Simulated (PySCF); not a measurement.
Input for PySCF:
```python
from pyscf import gto, scf, mcscf
import numpy

mol = gto.M(
    atom='''
Si    2.147462   -0.001325    0.641456
N     2.039814    1.153437   -0.634208
Si    0.119597   -1.113555    0.583700
Ge   -1.550561    0.199222   -0.409003
H     3.327445   -0.797416    0.292243
H     2.429031    0.589078    1.966823
H     1.202972    1.707193   -0.735032
H     2.843856    1.711309   -0.872339
H     0.160090   -2.389558   -0.142233
H    -0.356203   -1.470796    1.928399
H    -2.981515   -0.252245   -0.314430
H    -1.391182    0.456751   -1.882669
H    -1.634066    1.604837    0.134598
''',
    basis='sto-3g',
    charge=0,
    spin=0,
    verbose=4,
)

mf = scf.RHF(mol)
mf.kernel()
mc = mcscf.CASSCF(mf, 4, 6)
mc.fix_spin_(ss=0.0)
mc = mc.state_average_([0.5, 0.5])
mc.kernel()
```

### Question
What number of basis functions does SA2-CASSCF(6,4)/STO-3G in PySCF give?

### Answer
50

### Question
Estimate the SCF-reference HOMO energy that SA2-CASSCF(6,4)/STO-3G returns for this input.

### Answer
-7.99 eV

### Question
Predict the SCF-reference HOMO-LUMO gap from SA2-CASSCF(6,4)/STO-3G.

### Answer
17.56 eV

### Question
What SCF-reference Mulliken (on the basis functions themselves) charges in atom order does SA2-CASSCF(6,4)/STO-3G give?

### Answer
Si1 0.68, N2 -0.62, Si3 0.37, Ge4 0.30, H5 -0.16, H6 -0.17, H7 0.14, H8 0.15, H9 -0.15, H10 -0.15, H11 -0.13, H12 -0.13, H13 -0.14
